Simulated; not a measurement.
`C#CB[SiH2]C` + `CCO` → `CCO[SiH2]C` + `BC#C`  (cleavage of the Si–B bond)

Calculated with an electronic-structure code (gas phase, PBE0-D4/def2-TZVP geometries, no zero-point term in ΔE). CBS: MP2 limit from def2 TZ/QZ plus the TZ coupled-cluster correction, frozen cores. Functionals use def2-TZVPP. B3LYP here is the variant with VWN-RPA as its local correlation; programs differ in this. Each species was taken in one conformer, which may not be the lowest.

Question: Is it downhill or uphill in electronic energy at CCSD(T)/CBS, and by how much? (Estimate.)

Answer: Computed: Downhill: ΔE = -109.4 kJ/mol.

Question: What do these levels give: ωB97X-V, ωB97M-V, B3LYP, CCSD/def2-TZVPP, MP2/CBS(def2), CCSD/CBS(def2)? (Best estimate.)

Answer: Computed: ωB97X-V -108.5, ωB97M-V -111.9, B3LYP -108.4, CCSD/def2-TZVPP -111.7, MP2/CBS(def2) -116.6, CCSD/CBS(def2) -112.2 kJ/mol.

Largest T1 diagnostic among the species: 0.014.

In def2-TZVPP, CCSD(T) changes the Hartree–Fock value by +21.4 kJ/mol (the triples alone add +2.8 kJ/mol) and MP2 changes it by +14.2 kJ/mol. From PBE to PBE0 (25 % exact exchange), in def2-TZVPP and without D4, ΔE moves by −7.6 kJ/mol.

Wall-clock time of a run on species here: PBE0-D4/def2-TZVP vibrational analysis, 63 s. It ran on 2 threads (processor not recorded). Development build of the program.
